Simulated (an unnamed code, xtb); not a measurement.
## Relative energy of two structures of C2HFLi

We compare X, a doublet given by its coordinates, with Y, `[Li][C]=CF`, a doublet. Both are isolated molecules in the gas phase, relaxed with B3LYP-D3(BJ)/6-311G**.

X (Å):

```
atom    x (Å)   y (Å)    z (Å)
   C  -1.5986  0.8280  -0.4752
   C  -0.5150  0.9697  -1.1607
   F   0.6770  1.6382  -0.5124
  Li  -0.4593  1.7333   0.8736
   H  -2.5121  0.3706  -0.8213
```

Close contacts (Å): C1–C2 1.29, C1–Li4 1.98, C2–F3 1.51, C2–Li4 2.17, F3–Li4 1.79, C1–H5 1.08.

Y (Å):

```xyz
5

C    -1.2903    1.3928    0.0893
C    -0.4992    0.9703   -0.8688
F    -0.0722   -0.3418   -0.9988
Li   -2.4158    1.9674    1.4627
H    -0.0748    1.5665   -1.6767
```

Q: Which of the two would you expect CCSD(T)/def2-TZVP electronic energies to favour?

A: Too close to call at this level: CCSD(T)/def2-TZVP gives E(Y) − E(X) = +0.043 eV.

Level by level:

```tsv
level	geometry	E(Y) − E(X) (eV)	departure from the last row (eV)	job, with rough time for the two
B3LYP-D3(BJ)/6-311G**	B3LYP-D3(BJ)/6-311G**	+0.188	+0.145	optimisation, 29 s
HF/def2-TZVP	B3LYP-D3(BJ)/6-311G**	−0.424	−0.467	part of the CCSD(T) run
MP2/def2-TZVP	B3LYP-D3(BJ)/6-311G**	+0.010	−0.033	part of the CCSD(T) run
CCSD(T)/def2-TZVP	B3LYP-D3(BJ)/6-311G**	+0.043		single point, 47 s
```

The largest departure from CCSD(T)/def2-TZVP is that of HF/def2-TZVP, 0.467 eV. Levels run at GFN2-xTB geometries aren't shown.

With harmonic frequencies from B3LYP-D3(BJ)/6-311G** (ideal gas, rigid rotor, one conformer each, 298.15 K, 1 atm): the zero-point term adds +0.031 eV; ΔH is +0.079 and ΔG +0.054 eV.

Open shells are spin-unrestricted, with notable spin contamination under HF/def2-TZVP, MP2/def2-TZVP, CCSD(T)/def2-TZVP. The correlated steps freeze 3 core orbitals; the last core shell of Li is correlated, in a basis made for valence electrons. Run with the unnamed code; the last row on 2 threads of Arm Neoverse V1 on a shared host.
